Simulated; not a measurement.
`[SiH3][GeH2][B](Cl)Cl` + `FC(F)(F)O[SiH3]` → `[SiH3][O][GeH2][SiH3]` + `FC(F)(F)B(Cl)Cl`  (redistribution)

Computed with an electronic-structure code on PBE0-D4/def2-TZVP structures; ΔE is electronic, products minus reactants. CCSD(T)/CBS adds triple-zeta CCSD(T) − MP2 to the extrapolated MP2 energy (def2 sets, frozen cores). For Ge outer-core shells are correlated without core-valence functions, which leaves a few kJ/mol of doubt a bond. Scalar relativity is left out up to krypton. Each species was taken in one conformer, which may not be the lowest.

```
                species  MP2/def2-TZVPP energy (Eh)
`[SiH3][GeH2][B](Cl)Cl`                 -3311.87573
      `FC(F)(F)O[SiH3]`                  -703.23671
`[SiH3][O][GeH2][SiH3]`                 -2733.62291
      `FC(F)(F)B(Cl)Cl`                 -1281.50127
```

(1) Work out ΔE.

Largest T1 diagnostic among the species: 0.013.

Answers

(1) ΔE = (-2733.62291) + (-1281.50127) − (-3311.87573) − (-703.23671) = -0.01174 Eh = -30.8 kJ/mol. CCSD(T)/CBS gives -27.6 kJ/mol.

In def2-TZVPP, CCSD(T) changes the Hartree–Fock value by +5.5 kJ/mol (the triples alone add +1.0 kJ/mol) and MP2 changes it by +3.6 kJ/mol. From PBE to PBE0 (25 % exact exchange), in def2-TZVPP and without D4, ΔE moves by +4.2 kJ/mol.

Wall times of runs on species here: CCSD(T)/def2-TZVPP single point (4 runs), 3.5 s to 4.4 min each. They ran on 2 to 4 threads of various AMD EPYC and Arm Neoverse processors, plus one NVIDIA H100 GPU for one of the runs. Shared hosts and GPUs; development build.
